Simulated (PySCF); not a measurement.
# Distorted geometries of GdCl3(py)

GdCl3(py) (singlet in the valence; each metal's 4f electrons, 7 of them, lie in its core potential, out of spins and levels). PySCF 2.14.0, RKS TPSS, Gd lcecp-1-SVP with ECP53, Cl def2-SVP, N def2-SVP, C def2-SVP, H def2-SVP; non-relativistic Hamiltonian with scalar-relativistic core potentials where named; density fitting; no spin-orbit coupling. Relaxed geometry:

```xyz
15

Gd    0.4007   -0.4036    0.4036
Cl    1.5738    1.4592    1.6626
Cl   -1.4537   -1.6178    1.6178
Cl    1.5738   -1.6626   -1.4592
N    -0.9886    1.0448   -1.0448
C    -1.3965    2.2601   -0.6097
C    -1.3965    0.6097   -2.2601
C    -2.2333    3.0797   -1.3713
C    -2.2333    1.3713   -3.0797
C    -2.6594    2.6277   -2.6277
H    -1.0251    2.5734    0.3732
H    -1.0251   -0.3732   -2.5734
H    -2.5379    4.0551   -0.9817
H    -2.5379    0.9817   -4.0551
H    -3.3144    3.2482   -3.2482
```

Problem. Order these distorted geometries by energy above the relaxed one, lowest first.
A.
```xyz
15

Gd    0.4583   -0.4035    0.4099
Cl    1.4928    1.4695    1.6624
Cl   -1.4312   -1.5590    1.6216
Cl    1.4868   -1.7018   -1.4145
N    -1.0177    1.0013   -0.9950
C    -1.4071    2.2754   -0.6817
C    -1.4234    0.5334   -2.2245
C    -2.1738    3.0674   -1.2675
C    -2.3256    1.3986   -3.1898
C    -2.5479    2.5506   -2.6791
H    -1.0202    2.5510    0.4115
H    -1.0533   -0.4068   -2.5363
H    -2.4882    4.0946   -0.9211
H    -2.5460    1.1407   -4.1318
H    -3.2572    3.2422   -3.3177
```
B.
```xyz
15

Gd    0.3751   -0.3815    0.3804
Cl    1.6058    1.4784    1.7166
Cl   -1.4705   -1.6020    1.5690
Cl    1.6218   -1.6920   -1.4807
N    -0.9899    0.9953   -1.0021
C    -1.3704    2.2710   -0.5608
C    -1.3627    0.6087   -2.2800
C    -2.2096    3.0749   -1.3992
C    -2.2555    1.3977   -3.1012
C    -2.7142    2.6510   -2.5929
H    -1.0646    2.5375    0.3542
H    -1.0468   -0.3479   -2.5753
H    -2.5794    4.0750   -1.0041
H    -2.5150    0.9732   -4.0211
H    -3.2776    3.2143   -3.2565
```
C.
```xyz
15

Gd    0.3550   -0.3689    0.3658
Cl    1.5710    1.4140    1.6346
Cl   -1.4772   -1.6030    1.6061
Cl    1.5653   -1.6459   -1.4092
N    -0.9811    0.9896   -1.0144
C    -1.4028    2.2415   -0.6523
C    -1.3704    0.5527   -2.2586
C    -2.2034    3.1392   -1.3578
C    -2.2356    1.3502   -3.0647
C    -2.6862    2.6726   -2.6473
H    -1.0259    2.5416    0.3711
H    -1.0150   -0.3400   -2.5543
H    -2.5138    4.0262   -0.9745
H    -2.5554    1.0091   -4.0518
H    -3.2782    3.2748   -3.2462
```

Solution. C (0.74 eV), B (0.77 eV), A (2.46 eV).

Problem. Which forces (eV/Å) act in the one that lies 0.74 eV up?

Solution. 
```
Gd   0.15 -0.60  0.78
Cl   0.19  0.33  0.20
Cl  -0.02  0.00 -0.01
Cl   0.20 -0.23 -0.39
N   -1.23  1.33 -1.86
C    0.93  0.13  2.22
C   -2.23  4.79  1.29
C    0.10 -4.46 -3.45
C   -0.10  1.36  0.59
C    3.18 -2.82  2.86
H   -0.35 -0.18 -0.89
H    1.32 -3.62 -1.27
H   -0.75  3.01  1.40
H    0.08 -0.27 -0.02
H   -1.47  1.23 -1.47
```
Forces carry noise of the integration grid, about 0.01 to 0.03 eV/Å.

No frequency check is given that shows the relaxed geometry to be a minimum. An lcecp potential fixes the number of 4f electrons, so in runs with it no electron can move into or out of that shell.

Run times: 4 timed runs behind this (inputs of 15 atoms) took 15 s to 4.3 min of wall time each, on 4 threads of Arm Neoverse V2. The hosts were shared with other jobs.
